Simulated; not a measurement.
Kinetic energies: the exact non-interacting value of the Kohn-Sham orbitals and orbital-free approximations, in hartree. Species: N3+ [He] 2s2; Rn [Rn]. Method: non-relativistic Kohn-Sham, exchange-only B88, spin-polarised, spherical densities, point nucleus; computed with a radial shooting solver on a logarithmic mesh with Libxc functionals. Every spin shell is full or empty, so the densities are truly spherical. Functionals are evaluated on that one density, not self-consistently.

functional        N3+       Rn
exact         51.0727  21866.8
Thomas-Fermi   45.662    20884
TF + vW        91.581    28437
TF + vW/9      50.764    21723
TF + vW/5      54.846    22395
LC94           50.778    21875
APBEK          50.792    21880
Perdew 92      50.774    21725
Thakkar        50.879    21695
Pearson        48.671    21692
LKT            77.175    25254
PG1            73.473    24506
Ernzerhof      51.768    21767

Timing: of two timed runs behind this, the shorter needed 0.15 s of wall time and the longer 0.41 s, on one thread (processor not recorded).
